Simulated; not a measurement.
C2H9AlSi can be A, `CC[SiH2][AlH2]`, or B, `C[CH2][AlH][SiH3]`.

Program: an electronic-structure code. Geometries: PBE0-D4/def2-TZVP. ΔE: electronic, gas phase. CCSD(T)/CBS is the MP2 limit (def2-TZVPP, def2-QZVPP) plus CCSD(T) − MP2 in def2-TZVPP, frozen cores. DFT in def2-TZVPP. B3LYP here is the variant with VWN-RPA as its local correlation; programs differ in this. Each species was taken in one conformer, which may not be the lowest.

Q: Which isomer does CCSD(T)/CBS put lower? Give the gap. (Estimate.)

A: The calculation gave: B, by 0.7 kcal/mol.

Q: Give E(B) − E(A) in kcal/mol with B3LYP, ωB97M-V, MP2/def2-TZVPP, HF/def2-TZVPP, B2PLYP, B3LYP-D4, r2SCAN-D4. (Best estimate.)

A: Computed: B3LYP -1.6, ωB97M-V -0.9, MP2/def2-TZVPP -0.7, HF/def2-TZVPP -0.2, B2PLYP -1.2, B3LYP-D4 -1.0, r2SCAN-D4 -1.3. None reverses the order clearly.

Largest T1 diagnostic: 0.011.

Wall times of runs on species here: CCSD(T)/def2-TZVPP single point (2 runs), 2 to 3 min each. They ran on 4 threads of Arm Neoverse N1 or Arm Neoverse V1. Shared hosts; development build.
